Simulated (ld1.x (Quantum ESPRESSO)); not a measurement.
# calcium: ultrasoft pseudisation with PBEsol, scalar-relativistic reference atom.

Input for ld1.x (Quantum ESPRESSO) 7.5:

```
&input
   title='Ca', zed=20., rel=1, dft='PBESOL', iswitch=3,
   config='[Ar] 3d0 4s2 4p0',
   nld=3, rlderiv=2.70, eminld=-5.0, emaxld=5.0, deld=0.02
 /
 &inputp
   pseudotype=3, tm=.true., lloc=-1, rcloc=1.50,
   nlcc=.true., new_core_ps=.true., rcore=1.55,
   which_augfun='PSQ', rmatch_augfun_nc=.true.,
   file_pseudopw='Ca.UPF', file_wfcaegen='ae.wfc', file_wfcncgen='nc.wfc', file_beta='beta', file_chi='chi', file_wfcusgen='us.wfc'
 /
6
3S  1  0   2.00   0.00  1.75  1.85  0.0
4S  2  0   2.00   0.00  1.75  1.85  0.0
3P  2  1   6.00   0.00  2.25  2.50  0.0
4P  3  1   0.00   0.00  2.25  2.50  0.0
3D  3  2   0.00   0.00  1.20  1.65  0.0
3D  3  2   0.00   0.70  1.20  1.65  0.0
 &test
   configts(1)='3s2 3p6 3d0 4s2 4p0'
 /
```

Command:

```bash
ld1.x < Ca.in > Ca.out
```

The program printed (shortened: banner, matrices, multipoles, cross overlaps and the repeated all-electron block are left out):

```
Program LD1 v.7.5
     --------------------------- All-electron run ----------------------------

     Ca
     scalar relativistic calculation

     atomic number is 20.00
     dft =PBESOL   lsd =0 sic =0 latt =0  beta=0.20 tr2=1.0E-14
     Exchange-correlation= PBESOL
                           (   1   4  10   8   0   0   0)
     mesh =1169 r(mesh) =  99.90979 a.u. xmin = -7.00 dx = 0.01250
     1 Ry =  13.60569312 eV, c = 137.03599908

     n l     nl                  e(Ry)          e(Ha)          e(eV)
     1 0     1S 1( 2.00)      -289.8824      -144.9412     -3944.0511
     2 0     2S 1( 2.00)       -30.4110       -15.2055      -413.7628
     2 1     2P 1( 6.00)       -24.5832       -12.2916      -334.4710
     3 0     3S 1( 2.00)        -3.4513        -1.7257       -46.9580
     3 1     3P 1( 6.00)        -2.0543        -1.0271       -27.9495
     3 2     3D 1( 0.00)        -0.1438        -0.0719        -1.9562
     4 0     4S 1( 2.00)        -0.2767        -0.1383        -3.7646
     4 1     4P 1( 0.00)        -0.1019        -0.0509        -1.3863

     final scf error:  3.7E-15 reached in  23 iterations

     Etot =   -1358.937655 Ry,    -679.468828 Ha,  -18489.288711 eV

     Ekin =    1367.967178 Ry,     683.983589 Ha,   18612.141628 eV
     Encl =   -3229.319737 Ry,   -1614.659869 Ha,  -43937.133341 eV
     Eh   =     572.616251 Ry,     286.308126 Ha,    7790.840989 eV
     Exc  =     -70.201347 Ry,     -35.100674 Ha,    -955.137987 eV

     normalization and overlap integrals

     s(1S/1S) =  1.000000  <r> =   0.0769  <r2> =    0.0080  r(max) =   0.0506
     s(2S/2S) =  1.000000  <r> =   0.3647  <r2> =    0.1576  r(max) =   0.2987
     s(2P/2P) =  1.000000  <r> =   0.3280  <r2> =    0.1332  r(max) =   0.2477
     s(3S/3S) =  1.000000  <r> =   1.1570  <r2> =    1.5459  r(max) =   0.9918
     s(3P/3P) =  1.000000  <r> =   1.2720  <r2> =    1.9110  r(max) =   1.0427
     s(3D/3D) =  1.000000  <r> =   2.3651  <r2> =    7.8784  r(max) =   1.2735
     s(4S/4S) =  1.000000  <r> =   4.0111  <r2> =   18.4472  r(max) =   3.3763
     s(4P/4P) =  1.000000  <r> =   5.3606  <r2> =   33.4681  r(max) =   4.3897

     ------------------------ End of All-electron run ------------------------

     --------------------- Generating US pseudopotential ---------------------

      Generating local potential from pseudized AE potential:
      Matching radius rcloc =   1.5000

      Local pseudo, rcloc= 1.498 Estimated cut-off energy=    10.93 Ry

      Computing core charge for nlcc:

       r > 1.56 : true rho core
      Core charge pseudized with two Bessel functions
      Integrated core pseudo-charge :   0.02
      Wfc-us  3S rcutus= 1.830  Estimated cut-off energy=    15.97 Ry
      Wfc-us  4S rcutus= 1.830  Estimated cut-off energy=    32.28 Ry
      Wfc-us  3P rcutus= 2.470  Estimated cut-off energy=    14.14 Ry
      Wfc-us  4P rcutus= 2.470  Estimated cut-off energy=    26.89 Ry
      Wfc-us  3D rcutus= 1.656  Estimated cut-off energy=    40.95 Ry
      Wfc-us  3D rcutus= 1.656  Estimated cut-off energy=    44.44 Ry

     Q pseudized with Bessel functions
     Expected ecutrho=     278.1111 due to l1=  2   l2=  2

     ------------------- End of pseudopotential generation -------------------

     Computing logarithmic derivative in   2.71295
     Computing logarithmic derivative in   2.71295
     Computing the partial wave expansion
     R is outside the sphere for l=    0 j= 0.00
     R is outside the sphere for l=    0 j= 0.00
     R is outside the sphere for l=    1 j= 0.00
     R is outside the sphere for l=    1 j= 0.00
     R is outside the sphere for l=    2 j= 0.00
     R is outside the sphere for l=    2 j= 0.00

     ---------------------- Testing the pseudopotential ----------------------

     Ca
     scalar relativistic calculation

     atomic number is 20.00   valence charge is 10.00
     dft =PBESOL   lsd =0 sic =0 latt =0  beta=0.20 tr2=1.0E-14
     mesh =1169 r(mesh) =  99.90979 xmin = -7.00 dx = 0.01250

     n l     nl             e AE (Ry)        e PS (Ry)    De AE-PS (Ry)
     1 0     3S   1( 2.00)       -3.45135       -3.45130       -0.00005
     2 1     3P   1( 6.00)       -2.05425       -2.05421       -0.00005
     3 2     3D   1( 0.00)       -0.14378       -0.14376       -0.00002
     2 0     4S   1( 2.00)       -0.27669       -0.27669       -0.00001
     3 1     4P   1( 0.00)       -0.10189       -0.10189        0.00000

     eps = 9.4E-15  iter =  6

     Etot =   -1358.937655 Ry,    -679.468828 Ha,  -18489.288711 eV
     Etotps =   -74.629641 Ry,     -37.314820 Ha,   -1015.387990 eV

     Ekin =      13.765483 Ry,       6.882742 Ha,     187.288940 eV
     Encl =    -155.215182 Ry,     -77.607591 Ha,   -2111.810133 eV
     Ehrt =      57.815732 Ry,      28.907866 Ha,     786.623101 eV
     Ecxc =      -9.841467 Ry,      -4.920734 Ha,    -133.899981 eV
     (Ecc =      -0.007595 Ry,      -0.003798 Ha,      -0.103342 eV)
     Epseu=      18.845793 Ry,       9.422897 Ha,     256.410083 eV

     ---------------------- End of pseudopotential test ----------------------
```

The ghost test of this file was not conclusive. Its overlap operator is not positive definite in a basis up to 400 Ry (lowest eigenvalue p -2.52), so the file is unfit for use: the generalised eigenproblem breaks down once the basis is large enough, and its test numbers describe a broken file.

Generation and configuration tests took about 1.7 s on one core of a shared server CPU.

Transferability test of the new file with ld1.x, input:

```
&input
   title='Ca', zed=20., rel=1, dft='PBESOL', iswitch=2,
   config='[Ar] 3d0 4s2 4p0'
 /
 &test
   file_pseudo='Ca.UPF', nconf=8,
   configts(1)='3s2 3p6 3d0 4s2 4p0',
   configts(2)='3s2 3p6 3d0 4s1 4p0',
   configts(3)='3s2 3p6 3d0 4s0 4p0',
   configts(4)='3s2 3p6 3d0 4s1.5 4p0',
   configts(5)='3s2 3p6 3d0 4s0 4p1',
   configts(6)='3s2 3p6 3d1 4s1 4p0',
   configts(7)='3s2 3p6 3d0.5 4s1.5 4p0',
   configts(8)='3s1 3p6 3d0 4s2 4p0'
 /
```

```bash
ld1.x < Ca.test.in > Ca.test.out
```

Pseudopotential blocks of its output, shortened (energy terms left out; the distinct warnings before each block abridged to one line each):

```
     ---------------------- Testing the pseudopotential ----------------------

     n l     nl             e AE (Ry)        e PS (Ry)    De AE-PS (Ry)
     1 0     3S   1( 2.00)       -3.45135       -3.45130       -0.00005
     2 1     3P   1( 6.00)       -2.05425       -2.05421       -0.00005
     3 2     3D   1( 0.00)       -0.14378       -0.14376       -0.00002
     2 0     4S   1( 2.00)       -0.27669       -0.27669       -0.00001
     3 1     4P   1( 0.00)       -0.10189       -0.10189        0.00000

     eps = 9.3E-15  iter =  5

     Etot =   -1358.937655 Ry,    -679.468828 Ha,  -18489.288711 eV
     Etotps =   -74.629641 Ry,     -37.314820 Ha,   -1015.387993 eV

     ---------------------- End of pseudopotential test ----------------------

          ---------------------- Testing the pseudopotential ----------------------

     n l     nl             e AE (Ry)        e PS (Ry)    De AE-PS (Ry)
     1 0     3S   1( 2.00)       -3.95952       -3.96804        0.00851  !
     2 1     3P   1( 6.00)       -2.56021       -2.56753        0.00733  !
     3 2     3D   1( 0.00)       -0.61297       -0.61661        0.00364
     2 0     4S   1( 1.00)       -0.65724       -0.65796        0.00071
     3 1     4P   1( 0.00)       -0.43447       -0.43430       -0.00018

     eps = 6.9E-15  iter = 20

     Etot =   -1358.474246 Ry,    -679.237123 Ha,  -18482.983708 eV
     Etotps =   -74.165986 Ry,     -37.082993 Ha,   -1009.079650 eV
     dEtot_ae =       0.463409 Ry
     dEtot_ps =       0.463655 Ry,   Delta E=      -0.000245 Ry

     ---------------------- End of pseudopotential test ----------------------

          ---------------------- Testing the pseudopotential ----------------------

     n l     nl             e AE (Ry)        e PS (Ry)    De AE-PS (Ry)
     1 0     3S   1( 2.00)       -4.56368       -4.59687        0.03319  !
     2 1     3P   1( 6.00)       -3.15945       -3.18811        0.02866  !
     3 2     3D   1( 0.00)       -1.16697       -1.18468        0.01771  !
     2 0     4S   1( 0.00)       -1.05424       -1.05999        0.00575  !
     3 1     4P   1( 0.00)       -0.77324       -0.78086        0.00762  !

     eps = 7.3E-15  iter = 14

     Etot =   -1357.615669 Ry,    -678.807835 Ha,  -18471.302175 eV
     Etotps =   -73.304880 Ry,     -36.652440 Ha,    -997.363701 eV
     dEtot_ae =       1.321986 Ry
     dEtot_ps =       1.324761 Ry,   Delta E=      -0.002775 Ry

     ---------------------- End of pseudopotential test ----------------------

          ---------------------- Testing the pseudopotential ----------------------

     n l     nl             e AE (Ry)        e PS (Ry)    De AE-PS (Ry)
     1 0     3S   1( 2.00)       -3.69199       -3.69503        0.00304
     2 1     3P   1( 6.00)       -2.29402       -2.29663        0.00261
     3 2     3D   1( 0.00)       -0.36617       -0.36731        0.00114
     2 0     4S   1( 1.50)       -0.46164       -0.46181        0.00017
     3 1     4P   1( 0.00)       -0.26212       -0.26185       -0.00028

     eps = 5.1E-15  iter = 14

     Etot =   -1358.753655 Ry,    -679.376828 Ha,  -18486.785263 eV
     Etotps =   -74.445602 Ry,     -37.222801 Ha,   -1012.884021 eV
     dEtot_ae =       0.184000 Ry
     dEtot_ps =       0.184039 Ry,   Delta E=      -0.000039 Ry

     ---------------------- End of pseudopotential test ----------------------

          Warning: n=2, l=1 expected 0 nodes, found 1
     ---------------------- Testing the pseudopotential ----------------------

     n l     nl             e AE (Ry)        e PS (Ry)    De AE-PS (Ry)
     1 0     3S   1( 2.00)       -4.05265       -4.09526        0.04261  !
     2 1     3P   1( 6.00)       -2.65130       -2.68652        0.03522  !
     3 2     3D   1( 0.00)       -0.68737       -0.70331        0.01594  !
     2 0     4S   1( 0.00)       -0.69930       -0.70284        0.00354
     3 1     4P   1( 1.00)       -0.47752       -0.47273       -0.00479

     eps = 6.3E-15  iter = 22

     Etot =   -1358.252088 Ry,    -679.126044 Ha,  -18479.961093 eV
     Etotps =   -73.938987 Ry,     -36.969494 Ha,   -1005.991172 eV
     dEtot_ae =       0.685567 Ry
     dEtot_ps =       0.690654 Ry,   Delta E=      -0.005086 Ry

     ---------------------- End of pseudopotential test ----------------------

          ---------------------- Testing the pseudopotential ----------------------

     n l     nl             e AE (Ry)        e PS (Ry)    De AE-PS (Ry)
     1 0     3S   1( 2.00)       -3.28241       -3.26746       -0.01495  !
     2 1     3P   1( 6.00)       -1.89631       -1.88275       -0.01357  !
     3 2     3D   1( 1.00)       -0.05520       -0.05394       -0.00126
     2 0     4S   1( 1.00)       -0.24284       -0.24571        0.00287
     3 1     4P   1( 0.00)       -0.08938       -0.09441        0.00503  !

     eps = 8.1E-15  iter = 15

     Etot =   -1358.770270 Ry,    -679.385135 Ha,  -18487.011320 eV
     Etotps =   -74.458693 Ry,     -37.229347 Ha,   -1013.062132 eV
     dEtot_ae =       0.167385 Ry
     dEtot_ps =       0.170948 Ry,   Delta E=      -0.003562 Ry

     ---------------------- End of pseudopotential test ----------------------

          ---------------------- Testing the pseudopotential ----------------------

     n l     nl             e AE (Ry)        e PS (Ry)    De AE-PS (Ry)
     1 0     3S   1( 2.00)       -3.34122       -3.32804       -0.01318  !
     2 1     3P   1( 6.00)       -1.95087       -1.93892       -0.01195  !
     3 2     3D   1( 0.50)       -0.08130       -0.07786       -0.00344
     2 0     4S   1( 1.50)       -0.25240       -0.25309        0.00069
     3 1     4P   1( 0.00)       -0.09056       -0.09310        0.00253

     eps = 9.6E-15  iter = 23

     Etot =   -1358.860570 Ry,    -679.430285 Ha,  -18488.239908 eV
     Etotps =   -74.551141 Ry,     -37.275571 Ha,   -1014.319947 eV
     dEtot_ae =       0.077086 Ry
     dEtot_ps =       0.078500 Ry,   Delta E=      -0.001414 Ry

     ---------------------- End of pseudopotential test ----------------------

          ---------------------- Testing the pseudopotential ----------------------

     n l     nl             e AE (Ry)        e PS (Ry)    De AE-PS (Ry)
     1 0     3S   1( 1.00)       -4.52419       -4.71723        0.19304  !
     2 1     3P   1( 6.00)       -3.09079       -3.24020        0.14942  !
     3 2     3D   1( 0.00)       -1.02588       -1.14217        0.11629  !
     2 0     4S   1( 2.00)       -0.80312       -0.82341        0.02029  !
     3 1     4P   1( 0.00)       -0.53576       -0.52299       -0.01277  !

     eps = 8.6E-15  iter = 21

     Etot =   -1354.962382 Ry,    -677.481191 Ha,  -18435.202365 eV
     Etotps =   -70.570252 Ry,     -35.285126 Ha,    -960.157193 eV
     dEtot_ae =       3.975273 Ry
     dEtot_ps =       4.059389 Ry,   Delta E=      -0.084116 Ry

     ---------------------- End of pseudopotential test ----------------------
```
